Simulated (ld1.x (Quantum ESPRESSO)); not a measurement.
**Pseudopotential generation for potassium: RRKJ, PBE, fully relativistic.**

```
Element                 : K (Z = 19)
Generator               : ld1.x (Quantum ESPRESSO) 7.5
Type                    : norm-conserving RRKJ (Kleinman–Bylander form)
Functional              : PBE
Relativity              : fully relativistic
Frozen core             : [Ne] 3s2
Valence charge          : 7
Reference configuration : 3p6 3d0.5 4s0.5 4p0
Partial waves           : 3p (bound): rc 2.30 bohr; 3d (bound): rc 4.20 bohr; 4s (bound): rc 4.20 bohr
Local potential         : the s channel
Core correction         : a·sin(br)/r model core inside 2.05 bohr
rho0                    : 0.02
```

Open shells are filled in proportion to 2j + 1 (rel_dist='average').

All-electron outer shells of the reference configuration (PBE, scalar-relativistic, ld1.x):

```csv
shell,level (eV),outermost node (bohr),outermost maximum (bohr)
2p,-281.15,–,0.26
3s,-36.35,0.48,1.08
3p,-19.82,0.45,1.15
4s,-2.87,1.58,3.93
4p,-1.26,1.86,5.64
3d,-0.38,–,7.81
```

(1) Estimate the cutoffs (Ry, on a coarse ladder) from which the occupation-weighted sum of valence levels, in a spherical-Bessel basis at the reference potential, stays within 10 and 1 mRy of its value at 400 Ry.

(2) Does the potential have ghost states?

(3) Which valence shell sets the plane-wave cutoff?

(4) Tests: 3p6 3d0 4s1 4p0; 3p6 3d0 4s0 4p0; 3p6 3d0 4s0.5 4p0; 3p6 3d0 4s0 4p1; 3p6 3d1 4s0 4p0; 3p5 3d0 4s1 4p0. Which has the largest error in its energy relative to the reference configuration, and how large is it?

Answers

(1) 21 Ry and 25 Ry.

(2) No extra level below or beside the all-electron valence levels (p1/2, p3/2, d3/2, d5/2, s, f tested).

(3) 3p: its level needs 25 Ry to come within 1 mRy, against 8 Ry for 3d.

(4) 3p5 3d0 4s1 4p0, with -219 meV (all-electron minus pseudo) on +23.71 eV.

Cost: the calculation behind this took 1.9 s on one thread (processor not recorded).
